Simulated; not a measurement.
These are B3LYP-D3(BJ)/def2-TZVP run with values and carry that method's errors. No frequencies were computed at this level.

Input:
```yaml
crystal:
  periodic: [false, false, false]
  atoms:
    - { symbol: S, position_ang: [-1.346159, -1.766884, -0.317056] }
    - { symbol: Ga, position_ang: [0.000721, -0.000778, 0.001085] }
    - { symbol: S, position_ang: [2.059586, 0.016049, -0.890633] }
    - { symbol: S, position_ang: [-0.711339, 1.748468, 1.212503] }
    - { symbol: H, position_ang: [-0.44099, -2.368663, -1.080633] }
    - { symbol: H, position_ang: [2.315833, 1.212943, -0.37496] }
    - { symbol: H, position_ang: [-1.877651, 1.158864, 1.449693] }
basis:
  gaussian: { orbitals: def2-tzvp }
hamiltonian:
  xc: b3lyp
  dispersion: d3bj
relax:
  max_steps: 150
```

Output:

```
Functional definition: B3LYP
1348 factors; their error is unknown
mean field evaluation 1: about -84937.3513 eV, gradient 3.7e1 eV
mean field evaluation 2: about -84935.1481 eV, gradient 5.6e1 eV
mean field evaluation 4: about -84939.9630 eV, gradient 1.0e0 eV
mean field evaluation 8: about -84940.1630 eV, gradient 1.6e-1 eV
mean field evaluation 16: about -84940.1630 eV, gradient 1.3e-5 eV
mean field -84940.16304485 eV, -3121.4934173879 hartree, gradient 1.3e-5 eV, S^2 0.000000; 0 other end points of the search recorded, 0 dependent functions left out
reference -84940.16329488 eV, -3121.4934265764 hartree; 41, 41 occupied and 136, 136 virtual orbitals, 1348 factors
relax step   1: F+E_penalty+E_count = -84940.55617261 eV  Δ(F+E_penalty+E_count) = +0.000e0 eV  max|allowed force component| = 5.564e-1 eV/Å  Δτ_max = 0.0000 Å  (25 SCF iters, accepted)
these checks for a lower state are left out or cut short: starts, cluster_reference, orbital_swaps, neighbouring_geometries, increment
1348 factors; their error is unknown
mean field -84940.18122126 eV, -3121.4940853585 hartree, gradient 9.4e-6 eV, S^2 0.000000; 0 other end points of the search recorded, 0 dependent functions left out
reference -84940.18147125 eV, -3121.4940945454 hartree; 41, 41 occupied and 136, 136 virtual orbitals, 1348 factors
relax step   2: F+E_penalty+E_count = -84940.57500062 eV  Δ(F+E_penalty+E_count) = -1.883e-2 eV  max|allowed force component| = 1.170e-1 eV/Å  Δτ_max = 0.1044 Å  (28 SCF iters, accepted)
these checks for a lower state are left out or cut short: starts, cluster_reference, orbital_swaps, neighbouring_geometries, increment
1348 factors; their error is unknown
mean field -84940.19527029 eV, -3121.4946016508 hartree, gradient 8.9e-6 eV, S^2 0.000000; 0 other end points of the search recorded, 0 dependent functions left out
reference -84940.19551918 eV, -3121.4946107975 hartree; 41, 41 occupied and 136, 136 virtual orbitals, 1348 factors
relax step   3: F+E_penalty+E_count = -84940.59317995 eV  Δ(F+E_penalty+E_count) = -1.818e-2 eV  max|allowed force component| = 3.859e-2 eV/Å  Δτ_max = 0.0732 Å  (28 SCF iters, accepted)
these checks for a lower state are left out or cut short: starts, cluster_reference, orbital_swaps, neighbouring_geometries, increment
1348 factors; their error is unknown
mean field evaluation 32: about -84939.9955 eV, gradient 1.2e-4 eV
mean field -84940.19485700 eV, -3121.4945864627 hartree, gradient 8.5e-6 eV, S^2 0.000000; 0 other end points of the search recorded, 0 dependent functions left out
reference -84940.19510575 eV, -3121.4945956042 hartree; 41, 41 occupied and 136, 136 virtual orbitals, 1348 factors
relax step   4: F+E_penalty+E_count = -84940.59338536 eV  Δ(F+E_penalty+E_count) = -2.054e-4 eV  max|allowed force component| = 1.428e-2 eV/Å  Δτ_max = 0.0037 Å  (30 SCF iters, accepted)
these checks for a lower state are left out or cut short: starts, cluster_reference, orbital_swaps, neighbouring_geometries, increment
1348 factors; their error is unknown
mean field -84940.19479518 eV, -3121.4945841909 hartree, gradient 8.5e-6 eV, S^2 0.000000; 0 other end points of the search recorded, 0 dependent functions left out
reference -84940.19504387 eV, -3121.4945933303 hartree; 41, 41 occupied and 136, 136 virtual orbitals, 1348 factors
relax step   5: F+E_penalty+E_count = -84940.59345298 eV  Δ(F+E_penalty+E_count) = -6.762e-5 eV  max|allowed force component| = 5.079e-4 eV/Å  Δτ_max = 0.0064 Å  (29 SCF iters, accepted)
1348 factors; their error is unknown
mean field -84940.19479518 eV, -3121.4945841909 hartree, gradient 8.6e-6 eV, S^2 0.000000; 1 other end points of the search recorded, 0 dependent functions left out
reference -84940.19504387 eV, -3121.4945933303 hartree; 41, 41 occupied and 136, 136 virtual orbitals, 1348 factors
Total energy: -84940.59370168 eV, -3121.5092437344 hartree
Atom 0 at    -1.332564    -1.733666    -0.326966 Å, force    -0.000186     0.000275    -0.000450 eV/Å
Atom 1 at     0.000049     0.000023     0.000101 Å, force     0.000076     0.000148     0.000056 eV/Å
Atom 2 at     2.027231     0.017999    -0.882328 Å, force    -0.000111     0.000010    -0.000135 eV/Å
Atom 3 at    -0.694623     1.715543     1.209597 Å, force     0.000232    -0.000391     0.000469 eV/Å
Atom 4 at    -0.437836    -2.401556    -1.075956 Å, force     0.000222    -0.000221     0.000508 eV/Å
Atom 5 at     2.338319     1.226414    -0.381769 Å, force    -0.000186     0.000052    -0.000100 eV/Å
Atom 6 at    -1.900575     1.175243     1.457320 Å, force    -0.000047     0.000127    -0.000348 eV/Å
Dipole moment:     0.000022     0.000088    -0.000067 e Å
```

Cost: around 70 core-seconds (rough).
